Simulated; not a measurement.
Species: the uranium ion U3+. Configuration: [Rn] 5f2 7s1 (not the ground configuration).

Method: Dirac Kohn-Sham, PBEsol, spin-unpolarised, spherical densities, point nucleus; open shells are shared between the two j in proportion to 2j + 1; computed with a radial shooting solver on a logarithmic mesh with Libxc functionals.

Energy parts (Ry):
total: -56148.8206
kinetic: 68907.9423
electron-nucleus: -144865.6487
Hartree: 20750.3053
exchange-correlation: -941.4195

Orbitals (lengths in bohr, moments of r in powers of bohr):
| orbital | occ. | eigenvalue (Ry) | <r> | <1/r> | <r^4> |
|---|---|---|---|---|---|
| 1s1/2 | 2 | -8513.169 | 0.01364 | 123.0 | 1.955e-07 |
| 2s1/2 | 2 | -1591.648 | 0.05650 | 31.08 | 0.00002655 |
| 2p1/2 | 2 | -1534.537 | 0.04577 | 30.96 | 0.00001521 |
| 2p3/2 | 4 | -1253.199 | 0.05600 | 22.78 | 0.00002873 |
| 3s1/2 | 2 | -403.3850 | 0.1471 | 11.30 | 0.0009451 |
| 3p1/2 | 2 | -377.5063 | 0.1383 | 11.19 | 0.0008024 |
| 3p3/2 | 4 | -312.6847 | 0.1567 | 9.028 | 0.001276 |
| 3d3/2 | 4 | -271.8397 | 0.1351 | 8.932 | 0.0008075 |
| 3d5/2 | 6 | -258.6934 | 0.1405 | 8.497 | 0.0009221 |
| 4s1/2 | 2 | -104.3768 | 0.3200 | 4.841 | 0.01921 |
| 4p1/2 | 2 | -92.73828 | 0.3184 | 4.726 | 0.01958 |
| 4p3/2 | 4 | -75.83045 | 0.3550 | 3.981 | 0.02988 |
| 4d3/2 | 4 | -57.33435 | 0.3517 | 3.802 | 0.03139 |
| 4d5/2 | 6 | -54.22654 | 0.3627 | 3.649 | 0.03528 |
| 4f5/2 | 6 | -29.91755 | 0.3521 | 3.382 | 0.03776 |
| 4f7/2 | 8 | -29.10781 | 0.3575 | 3.325 | 0.03996 |
| 5s1/2 | 2 | -24.87846 | 0.6672 | 2.148 | 0.3473 |
| 5p1/2 | 2 | -20.36256 | 0.6942 | 2.035 | 0.4181 |
| 5p3/2 | 4 | -16.34781 | 0.7731 | 1.760 | 0.6425 |
| 5d3/2 | 4 | -9.74579 | 0.8652 | 1.539 | 1.088 |
| 5d5/2 | 6 | -9.14794 | 0.8929 | 1.482 | 1.235 |
| 5f5/2 | 0.857143 | -2.31113 | 1.331 | 0.9863 | 8.549 |
| 5f7/2 | 1.14286 | -2.24050 | 1.359 | 0.9652 | 9.330 |
| 6s1/2 | 2 | -5.53008 | 1.448 | 0.9217 | 7.725 |
| 6p1/2 | 2 | -4.18309 | 1.600 | 0.8248 | 11.85 |
| 6p3/2 | 4 | -3.46470 | 1.802 | 0.7170 | 19.03 |
| 7s1/2 | 1 | -1.73744 | 3.182 | 0.4028 | 174.4 |

The highest occupied level is 7s1/2 at -23.639 eV. The density falls to 0.001 e/bohr^3 at r = 4.21 bohr. Summed over all electrons, <r^2> = 59.12 bohr^2, which gives a Langevin (diamagnetic) susceptibility term of -46.8 x 10^-6 cm^3/mol.

Timing: the run behind this needed 0.21 s (wall time) on one thread of Arm Neoverse V2. The host was shared with other jobs, which can slow a run.
